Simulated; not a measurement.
The aim was a calculation of HCl₃HfO, triplet, geometry from GFN2-xTB (such geometries of metal compounds can be far from the true shape) (the multiplicity is a formal guess) (core potentials on Hf) with SVWN5/def2-SVP.

The program was given this input:
Input:
```yaml
crystal:
  periodic: [false, false, false]
  atoms:
    - {symbol: Hf, position_ang: [-0.25391723, 0.02380365, -0.00703782]}
    - {symbol: Cl, position_ang: [2.05370461, -0.28485160, -0.14568113]}
    - {symbol: Cl, position_ang: [0.78412019, 0.82168926, 1.98619609]}
    - {symbol: Cl, position_ang: [-0.68139523, -0.85758220, -2.04098144]}
    - {symbol: O, position_ang: [-1.96315385, 0.43822037, 0.50337864]}
    - {symbol: H, position_ang: [-2.67203119, 0.23303130, -0.11237606]}
basis:
  gaussian:
    orbitals: def2-SVP
hamiltonian:
  xc: {name: SVWN5}
magnetization: {spin_polarized: true, initial_magnetization: 2}
total_charge: 0.5
```

It wrote (shortened):

```
Error: invalid value for `total_charge`: a molecule in open space takes a whole number
```

Question: What went wrong, and how is it mended?

Answer: The charge isn't a whole number. The program stops before any SCF cycle: `Error: invalid value for 'total_charge': a molecule in open space takes a whole number`. Mend: a whole number.
```diff
 magnetization: {spin_polarized: true, initial_magnetization: 2}
-total_charge: 0.5
```
The mended run converges to -1498.98799 Eh.
